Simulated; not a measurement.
The same path of CH4 + H4OSn (11 atoms, charge 0, multiplicity 1) was run twice with different band settings. Lost on the way: Sn1–O2, H6–C7. Made: Sn1–C7, O2–H6.

Level of theory: RKS revPBE-D4/def2-mTZVP.

Relaxed end points:

```xyz
11
Properties=species:S:1:pos:R:3
Sn -0.760 1.544 0.646
O -0.324 -0.014 1.858
H -1.830 0.863 -0.515
H -1.508 2.785 1.596
H 0.705 2.119 -0.071
H 0.641 -1.481 -0.159
C 0.756 -1.519 -1.250
H -0.065 0.299 2.745
H 1.371 -2.385 -1.527
H 1.246 -0.601 -1.603
H -0.232 -1.610 -1.720
```

```xyz
11
Properties=species:S:1:pos:R:3
Sn -0.603 1.061 -0.476
O 0.638 -0.762 2.023
H -1.224 2.109 -1.719
H -1.916 0.692 0.589
H 0.605 1.955 0.386
H 0.007 -1.115 2.678
C 0.223 -0.723 -1.389
H 1.176 -0.133 2.538
H 0.715 -1.321 -0.613
H 0.956 -0.451 -2.161
H -0.576 -1.314 -1.856
```

Common settings: movable images 7; climbing image yes; spring 5.0 eV/Å²; optimiser quadratic models (default); force threshold 0.05 eV/Å; iteration limit 60; end points relaxed.

| run | start path |
| --- | --- |
| 1 | through a guess of the saddle point |
| 2 | straight line |

Problem. What does each run give, and how far can it be trusted?

Solution. Run 1: converged after 43 iterations, highest image 1.981 eV above the first end. Neighbouring images differ by up to 1.9 eV, so the band resolves the path poorly. A vibrational analysis at the climbing image gives one clearly imaginary mode, 1345i cm⁻¹: a first-order saddle point.
Run 2: converged after 27 iterations, highest image 1.999 eV above the first end. Neighbouring images differ by up to 1.3 eV, so the band resolves the path poorly. The order of the stationary point at the top wasn't checked.
The orbitals stay closed-shell, which can raise the energy where a bond breaks towards radicals; this wasn't checked here.

Wall time of the runs: revPBE-D4/def2-mTZVP relaxation (2 runs, 11 atoms), 8.9 to 55 s each; revPBE-D4/def2-mTZVP vibrational analysis, 69 s; revPBE-D4/def2-mTZVP path search (2 runs, 11 atoms), 5.1 to 8.3 min each. They ran on 2 threads of Intel Xeon at 2.8 GHz (Skylake/Cascade Lake). Launch command: `dft run input.yaml --threads 2 --pin off --max-ram 3072MiB --backend cpu --events-out ev --progress --plain --runs-dir out`. This isn't a like-for-like benchmark. The hosts were shared, so the times are rough. The program was a development build.
